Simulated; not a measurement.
`F[CH2][ZnH]` + `BS` → `B[S][ZnH]` + fluoromethane at 500 K and 1 bar (ligand exchange at a Zn–C bond).

Calculated with an electronic-structure code (gas phase, PBE0-D4/def2-TZVP geometries, no zero-point term in ΔE). CCSD(T)/CBS is the MP2 limit (def2-TZVPP, def2-QZVPP) plus CCSD(T) − MP2 in def2-TZVPP, frozen cores. This one scheme is used for every species. Scalar relativity is left out up to krypton.

```tsv
species	CCSD(T)/CBS energy (Eh)	H − E (kJ/mol)	S (J/(mol·K))
`F[CH2][ZnH]`	-1917.98456	120.5	325.5
`BS`	-424.38198	102.0	273.9
`B[S][ZnH]`	-2202.78318	108.1	349.0
`CF`	-139.63461	122.2	244.8
```

H − E and S are ideal-gas, rigid-rotor, harmonic terms from PBE0-D4/def2-TZVP. 1 Eh = 2625.50 kJ/mol, R = 8.31446 J/(mol·K).

Task: By hand: ΔE, ΔH, ΔS and ΔG.

Result: ΔE = (-2202.78318) + (-139.63461) − (-1917.98456) − (-424.38198) = -0.05125 Eh = -134.6 kJ/mol. Δ(H − E) = 108.1 + 122.2 − 120.5 − 102.0 = 7.8, so ΔH = -126.8 kJ/mol. ΔS = 349.0 + 244.8 − 325.5 − 273.9 = -5.6 J/(mol·K). ΔG = -126.8 − 500 × (-5.6)/1000 = -124.0 kJ/mol.

Task: By hand: the equilibrium constant, and the temperature at which ΔG would vanish if ΔH and ΔS stayed fixed.

Result: log₁₀ K = −ΔG/(RT ln 10) = 13.0. ΔG = 0 at ΔH/ΔS = 22643 K, far beyond where these terms or the molecules hold.

The number of gas molecules stays the same, so ΔS is small and ΔH decides. A doubt of 5 kJ/mol in ΔE shifts log₁₀ K by 0.5 here. These are equilibria of isolated gas molecules and say nothing of rates. Largest T1 diagnostic: 0.017 (customary marks: 0.02 for closed shells, 0.045 for open ones).

Wall-clock times of runs on species here (5 to 6 atoms): CCSD(T)/def2-TZVPP single point (2 runs), 1.5 s each; PBE0-D4/def2-TZVPP single point (4 runs), 0.55 to 3 s each; PBE0-D4/def2-TZVP relaxation (4 runs), 4.1 to 28 s each; CCSD(T)/def2-QZVPP single point (2 runs), 12 to 16 s each; PBE0-D4/def2-TZVP vibrational analysis (4 runs), 7.5 to 59 s each. They ran on 2 threads of AMD EPYC 7R13 or Intel Xeon Platinum 8175M (where recorded). Some hosts were shared, so the times are rough. The program was a development build.
